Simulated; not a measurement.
Consider the formal exchange of groups at a C–Si bond: `B[Si](C)(C)S` + `CCC(C)(C)C` → `CC(C)C(C)(C)C` + `B[SiH](C)S`.

Program: an electronic-structure code. Geometries: PBE0-D4/def2-TZVP. ΔE: electronic, gas phase. CBS: MP2 limit from def2 TZ/QZ plus the TZ coupled-cluster correction, frozen cores. DFT in def2-TZVPP. HSE06 is defined as in plane-wave codes. One conformer a species, not always the lowest. Close contacts that the SMILES don't draw, and that count in the energies: S···B 2.08 Å in `B[Si](C)(C)S`.

`B[Si](C)(C)S`:

Cartesian coordinates in Å:
```
B -1.045 0.742 -1.520
Si -0.113 0.194 0.097
C 1.262 1.182 0.880
C -0.543 -1.318 1.107
S 0.591 -0.470 -1.954
H -0.759 1.814 -1.973
H -2.048 0.194 -1.873
H 0.883 1.692 1.772
H 2.099 0.549 1.183
H 1.627 1.946 0.191
H 0.339 -1.912 1.353
H -1.263 -1.948 0.581
H -1.006 -1.001 2.047
H -0.024 -1.662 -1.890
```

`CCC(C)(C)C`:

Z-matrix (Å, degrees):
```
C
C 1 1.520
H 1 1.092 2 111.9
H 1 1.092 2 110.5 3 -119.4
H 1 1.092 2 111.9 3 121.1
C 2 1.536 1 116.4 3 -60.6
H 2 1.097 1 109.0 3 61.8
H 2 1.097 1 109.0 3 177.0
C 6 1.526 2 110.7 1 -60.9
C 6 1.526 2 110.7 1 60.8
C 6 1.526 2 108.0 1 180.0
H 9 1.092 6 111.8 2 64.4
H 9 1.094 6 110.6 2 -175.9
H 9 1.094 6 111.1 2 -56.3
H 10 1.094 6 111.1 2 56.3
H 10 1.092 6 111.8 2 -64.4
H 10 1.094 6 110.6 2 175.9
H 11 1.094 6 111.0 2 60.0
H 11 1.094 6 111.0 2 -60.0
H 11 1.094 6 111.0 2 -180.0
```

`CC(C)C(C)(C)C`:

Cartesian coordinates in Å:
```
C -1.609 -1.247 -0.079
C -0.795 -0.113 0.533
C -0.360 -0.515 1.938
C 0.371 0.377 -0.366
C 1.058 1.574 0.290
C -0.180 0.839 -1.715
C 1.410 -0.716 -0.607
H -2.028 -0.986 -1.052
H -1.006 -2.151 -0.202
H -2.444 -1.504 0.577
H -1.466 0.752 0.635
H 0.155 0.290 2.465
H 0.303 -1.384 1.918
H -1.233 -0.790 2.535
H 1.802 2.002 -0.388
H 0.336 2.360 0.532
H 1.577 1.297 1.210
H -0.972 1.583 -1.584
H 0.614 1.299 -2.311
H -0.587 0.011 -2.299
H 1.866 -1.055 0.326
H 0.977 -1.585 -1.109
H 2.213 -0.337 -1.244
```

`B[SiH](C)S`:

Z-matrix (Å, degrees):
```
Si
C 1 1.874
S 1 2.149 2 111.2
B 1 2.008 2 114.1 3 121.8
H 1 1.497 2 108.3 3 -120.6
H 2 1.093 1 110.1 3 179.6
H 2 1.092 1 110.9 3 -60.2
H 2 1.092 1 110.8 3 60.0
H 3 1.344 1 95.7 2 -53.9
H 4 1.195 1 122.8 2 -139.9
H 4 1.197 1 119.8 2 42.2
```

```
           level  ΔE (kJ/mol)
          PBE-D4         99.4
          B97M-V         81.5
        HSE06-D4         89.2
        PBE-QIDH         80.5
             PBE        100.6
       CAM-B3LYP         68.5
CCSD(T)/def2-SVP         62.5
   HF/def2-QZVPP         21.1
```

(1) What does CCSD(T)/CBS give? (Best estimate.)

Largest T1 diagnostic among the species: 0.011.

Results:

(1) The calculation gave: +68.2 kJ/mol. The listed levels differ from it by 31.2, 13.3, 21.0, 12.3, 32.4, 0.3, -5.7, -47.1 kJ/mol.

From BLYP to BHLYP (50 % exact exchange), in def2-TZVPP and without D4, ΔE moves by −21.9 kJ/mol. Leaving LDA and LC-ωPBE aside and taking each functional with its dispersion term where it has one, the values, not all of them listed here, spread over 41.4 kJ/mol, from BHLYP-D4 to PBE-D4. LDA lies +11.4 kJ/mol from PBE without D4. At CCSD(T), def2-SVP lies −5.7 kJ/mol from the extrapolated value and def2-TZVPP −0.3 kJ/mol.

CCSD(T)/CBS has its own doubt, a few kJ/mol and more with outer-core shells, so smaller differences from it don't rank the levels.

Wall times of runs on species here (11 to 23 atoms): HSE06-D4/def2-TZVPP single point, 2.6 s on one NVIDIA H100 GPU, with 3 threads; PBE0-D4/def2-TZVPP single point (4 runs), 1.9 to 8.5 s each on 2 to 4 threads, plus one NVIDIA H100 GPU for 2 of the runs; LC-wPBE/def2-TZVPP single point (3 runs), 3.3 to 7 s each on 2 to 4 threads, plus one NVIDIA H100 GPU for one of the runs; B97M-V/def2-TZVPP single point (4 runs), 2.7 to 23 s each on 2 to 4 threads, plus one NVIDIA H100 GPU for 2 of the runs; MP2/def2-QZVPP single point (4 runs), 4.4 to 56 s each on 2 to 4 threads, plus one NVIDIA H100 GPU for 2 of the runs; CCSD(T)/def2-TZVPP single point (4 runs), 11 s to 16 min each on 2 to 4 threads, plus one NVIDIA H100 GPU for 2 of the runs. They ran on various AMD EPYC and Arm Neoverse processors (where recorded). Some hosts and some GPUs were shared, so the times are rough. The program was a development build.
